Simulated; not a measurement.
One start relaxed at several levels (unnamed code in def2-TZVP; PBE unrestricted, r2SCAN unrestricted, B3LYP (VWN5) unrestricted, PBE0 unrestricted): Zn(OH)2, multiplicity 1.

```xyz
5

Zn    -0.0189     0.1575     0.0184
O      1.2141    -0.1229    -1.0854
H      1.8132     0.5640    -1.5002
O     -1.2237    -0.5442     0.9979
H     -1.7847    -0.0543     1.5693
```
Charge 0, spin multiplicity 1.

The start has about C2v symmetry, which a relaxation tends to keep; saddle points are then followed down their imaginary modes, and whether a run stops on one can hang on numerical noise. Bonds are judged by distance (1.2 times the sum of covalent radii, 1.32 for bridging hydrogen, 1.5 where pieces are held stiffly; atoms across a flat four-ring of two O, N, S or halogen bridges, and doubly bridged s-block atoms, are not joined).

```json
[
 {"level": "PBE", "first stationary point": "minimum", "lowering from it (kcal/mol)": "0.0", "final structure": "same bonds, bent, 174°", "point group": "C2", "O–Zn bonds (Å)": "1.780", "O–H bonds (Å)": "0.972", "lowest mode (cm⁻¹)": "150", "rough cost (core-s, shared machine)": "100"},
 {"level": "r2SCAN", "first stationary point": "minimum", "lowering from it (kcal/mol)": "0.0", "final structure": "same bonds, bent, 174°", "point group": "C2", "O–Zn bonds (Å)": "1.762", "O–H bonds (Å)": "0.963", "lowest mode (cm⁻¹)": "148", "rough cost (core-s, shared machine)": "200"},
 {"level": "B3LYP (VWN5)", "first stationary point": "first-order saddle, 152i cm⁻¹", "lowering from it (kcal/mol)": "0.3", "final structure": "same bonds, bent, 174°", "point group": "C2", "O–Zn bonds (Å)": "1.777", "O–H bonds (Å)": "0.962", "lowest mode (cm⁻¹)": "143", "rough cost (core-s, shared machine)": "200"},
 {"level": "PBE0", "first stationary point": "minimum", "lowering from it (kcal/mol)": "0.0", "final structure": "same bonds, bent, 175°", "point group": "C2", "O–Zn bonds (Å)": "1.766", "O–H bonds (Å)": "0.959", "lowest mode (cm⁻¹)": "144", "rough cost (core-s, shared machine)": "200"}
]
```

No other multiplicity that converged ends lower. At the end point <S²> = 0.00.
